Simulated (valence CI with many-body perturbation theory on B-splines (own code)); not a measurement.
## E1 line list for Db2+

Calculated by valence CI with perturbative core correlation (CI+MBPT): three valence electrons over a frozen Dirac-Fock core [Rn] 5f14, a basis of 9 s, 9 p, 10 d, 8 f, 5 g, 3 h, 1 i functions for each j, with the one-electron correlation potential Σ1, the two-electron term Σ2, the three-electron term Σ3, Breit, model QED; selected CI, second order for the rest, scaled by the run's own slope (own B-spline code, finite nucleus).

No measured levels were compared; by estimate terms of the open shell hold to 2 to 4 % of their energy, and close levels can change places; different configurations can be misplaced against each other by 1,000 to 8,000 cm⁻¹. Core correlation moves these levels by up to 11000 cm⁻¹, and in measured spectra 5 to 20 % of such shifts remained as error; rates that hang on mixing are uncertain with them.

Lines 151 to 200 of 207 in falling wavelength, among levels below 74232 cm⁻¹, chosen from the strongest by gf and those to the six lowest levels. Wavelengths and rates use the calculated energies, so an error of 2000 cm⁻¹ moves a line at 1750 Å by 3.5 % and its rate by three times that or more. Electric multipoles are in the length gauge, E1 and E2 with the static RPA response of the core. Weak lines are less certain than strong ones. Lines between different terms over intervals too small for the method are left out, as are lines whose strength nearly cancels. Where a level lies close to another of its J and parity, the split of strength between their lines is uncertain. The highest levels of a list are the least certain.

Levels are named by their leading jj configuration (3d3/2^4 stands for four electrons in 3d with j = 3/2), which in mixed levels can hold well under half, so a name can repeat and another be missing. Letters in brackets count levels of one name in rising energy.

| λ vac (Å) | Upper | Lower | A (s⁻¹) | log gf | Branch % |
| --- | --- | --- | --- | --- | --- |
| 1750 | (6d3/2 7s 7p3/2) J=5/2 | (6d5/2 7s^2) J=5/2 | 6.87e+07 | -0.72 | 17.1 |
| 1745 | (6d3/2 6d5/2 7p1/2) J=7/2 [b] | (6d5/2 7s^2) J=5/2 | 1.03e+07 | -1.43 | 2.8 |
| 1743 | (6d3/2^2 7p3/2) J=3/2 | (6d3/2^2 7s) J=1/2 | 6.18e+05 | -2.95 | 0.0 |
| 1743 | (7s^2 7p3/2) J=3/2 | (6d3/2^3) J=3/2 | 2.64e+07 | -1.32 | 2.7 |
| 1742 | (6d5/2 7s 7p1/2) J=3/2 | (6d3/2^2 7s) J=3/2 [a] | 7.06e+04 | -3.89 | 0.0 |
| 1736 | (6d3/2 7s 7p3/2) J=1/2 | (6d3/2^2 7s) J=1/2 | 4.43e+07 | -1.40 | 7.0 |
| 1735 | (6d3/2 7s 7p3/2) J=3/2 [a] | (6d5/2 7s^2) J=5/2 | 3.01e+08 | -0.27 | 46.8 |
| 1727 | (6d3/2 6d5/2 7p1/2) J=5/2 [a] | (6d3/2^2 7s) J=3/2 [a] | 2.30e+03 | -5.21 | 0.0 |
| 1718 | (7s^2 7p3/2) J=3/2 | (6d3/2^2 7s) J=1/2 | 8.72e+07 | -0.81 | 8.9 |
| 1714 | (6d3/2^2 7p3/2) J=1/2 | (6d3/2^2 7s) J=1/2 | 1.70e+07 | -1.83 | 0.7 |
| 1701 | (6d3/2 6d5/2 7p1/2) J=5/2 [c] | (6d3/2 6d5/2 7s) J=7/2 [a] | 4.43e+06 | -1.94 | 0.6 |
| 1689 | (6d3/2 7s 7p3/2) J=7/2 | (6d3/2 6d5/2 7s) J=7/2 [a] | 5.02e+07 | -0.77 | 5.1 |
| 1688 | (6d3/2^2 7p1/2) J=1/2 | (6d3/2^2 7s) J=3/2 [b] | 1.25e+07 | -1.97 | 1.7 |
| 1686 | (6d3/2 6d5/2 7p1/2) J=5/2 [c] | (6d5/2 7s^2) J=5/2 | 2.94e+06 | -2.12 | 0.4 |
| 1674 | (6d3/2 7s 7p3/2) J=7/2 | (6d5/2 7s^2) J=5/2 | 1.82e+07 | -1.21 | 1.9 |
| 1656 | (6d3/2^2 7p3/2) J=3/2 | (6d5/2 7s^2) J=5/2 | 6.80e+07 | -0.95 | 4.5 |
| 1654 | (6d3/2 7s 7p3/2) J=3/2 [b] | (6d3/2^2 7s) J=1/2 | 4.36e+07 | -1.15 | 5.5 |
| 1633 | (7s^2 7p3/2) J=3/2 | (6d5/2 7s^2) J=5/2 | 9.44e+06 | -1.82 | 1.0 |
| 1608 | (6d3/2^2 7p3/2) J=5/2 | (6d3/2 6d5/2 7s) J=7/2 [a] | 2.25e+07 | -1.28 | 1.4 |
| 1608 | (6d3/2 6d5/2 7p1/2) J=1/2 | (6d3/2^2 7s) J=3/2 [b] | 8.66e+06 | -2.17 | 1.6 |
| 1607 | (6d3/2 6d5/2 7p1/2) J=5/2 [b] | (6d3/2^2 7s) J=5/2 | 1.26e+07 | -1.53 | 1.3 |
| 1605 | (6d3/2 6d5/2 7p1/2) J=5/2 [b] | (6d3/2^2 7s) J=3/2 [b] | 1.13e+08 | -0.58 | 11.6 |
| 1595 | (6d3/2^2 7p3/2) J=5/2 | (6d5/2 7s^2) J=5/2 | 1.57e+07 | -1.45 | 1.0 |
| 1579 | (6d3/2^2 7p1/2) J=1/2 | (6d3/2^2 7s) J=3/2 [a] | 1.17e+06 | -3.06 | 0.2 |
| 1578 | (6d3/2 6d5/2 7p1/2) J=3/2 | (6d3/2^2 7s) J=5/2 | 1.21e+07 | -1.74 | 2.4 |
| 1577 | (6d3/2 6d5/2 7p1/2) J=3/2 | (6d3/2^2 7s) J=3/2 [b] | 5.45e+05 | -3.09 | 0.1 |
| 1575 | (6d3/2 7s 7p3/2) J=3/2 [b] | (6d5/2 7s^2) J=5/2 | 1.26e+08 | -0.73 | 15.9 |
| 1569 | (6d3/2 7s 7p3/2) J=5/2 | (6d3/2^2 7s) J=5/2 | 2.97e+07 | -1.18 | 7.4 |
| 1567 | (6d3/2 7s 7p3/2) J=5/2 | (6d3/2^2 7s) J=3/2 [b] | 2.27e+07 | -1.30 | 5.6 |
| 1565 | (6d3/2 6d5/2 7p1/2) J=7/2 [b] | (6d3/2^2 7s) J=5/2 | 3.65e+07 | -0.97 | 9.9 |
| 1557 | (6d3/2 7s 7p3/2) J=3/2 [a] | (6d3/2^2 7s) J=5/2 | 6.24e+05 | -3.04 | 0.1 |
| 1555 | (6d3/2 7s 7p3/2) J=3/2 [a] | (6d3/2^2 7s) J=3/2 [b] | 7.15e+02 | -5.98 | 0.0 |
| 1517 | (6d3/2 6d5/2 7p1/2) J=5/2 [c] | (6d3/2^2 7s) J=5/2 | 7.83e+07 | -0.79 | 10.9 |
| 1516 | (6d3/2 6d5/2 7p1/2) J=5/2 [c] | (6d3/2^2 7s) J=3/2 [b] | 1.71e+07 | -1.45 | 2.4 |
| 1509 | (6d3/2 6d5/2 7p1/2) J=1/2 | (6d3/2^2 7s) J=3/2 [a] | 1.61e+06 | -2.96 | 0.3 |
| 1507 | (6d3/2 7s 7p3/2) J=7/2 | (6d3/2^2 7s) J=5/2 | 2.45e+08 | -0.18 | 25.1 |
| 1506 | (6d3/2 6d5/2 7p1/2) J=5/2 [b] | (6d3/2^2 7s) J=3/2 [a] | 1.81e+06 | -2.43 | 0.2 |
| 1493 | (6d3/2^2 7p3/2) J=3/2 | (6d3/2^2 7s) J=5/2 | 1.13e+08 | -0.82 | 7.5 |
| 1492 | (6d3/2^2 7p3/2) J=3/2 | (6d3/2^2 7s) J=3/2 [b] | 1.43e+08 | -0.72 | 9.5 |
| 1487 | (6d3/2 7s 7p3/2) J=1/2 | (6d3/2^2 7s) J=3/2 [b] | 9.33e+06 | -2.21 | 1.5 |
| 1481 | (6d3/2 6d5/2 7p1/2) J=3/2 | (6d3/2^2 7s) J=3/2 [a] | 1.74e+06 | -2.64 | 0.4 |
| 1474 | (7s^2 7p3/2) J=3/2 | (6d3/2^2 7s) J=5/2 | 2.71e+04 | -4.45 | 0.0 |
| 1473 | (7s^2 7p3/2) J=3/2 | (6d3/2^2 7s) J=3/2 [b] | 1.78e+07 | -1.64 | 1.8 |
| 1473 | (6d3/2 7s 7p3/2) J=5/2 | (6d3/2^2 7s) J=3/2 [a] | 6.36e+06 | -1.91 | 1.6 |
| 1471 | (6d3/2^2 7p3/2) J=1/2 | (6d3/2^2 7s) J=3/2 [b] | 4.78e+07 | -1.51 | 2.0 |
| 1462 | (6d3/2 7s 7p3/2) J=3/2 [a] | (6d3/2^2 7s) J=3/2 [a] | 1.84e+07 | -1.63 | 2.9 |
| 1443 | (6d3/2^2 7p3/2) J=5/2 | (6d3/2^2 7s) J=5/2 | 5.10e+08 | -0.02 | 31.8 |
| 1442 | (6d3/2^2 7p3/2) J=5/2 | (6d3/2^2 7s) J=3/2 [b] | 4.56e+08 | -0.07 | 28.4 |
| 1427 | (6d3/2 6d5/2 7p1/2) J=5/2 [c] | (6d3/2^2 7s) J=3/2 [a] | 4.86e+06 | -2.05 | 0.7 |
| 1427 | (6d3/2 7s 7p3/2) J=3/2 [b] | (6d3/2^2 7s) J=5/2 | 1.13e+08 | -0.86 | 14.2 |

Run time: the run behind this took 3.9 min of wall time on one thread of Intel Xeon at 2.3 GHz. The host was shared with other jobs.
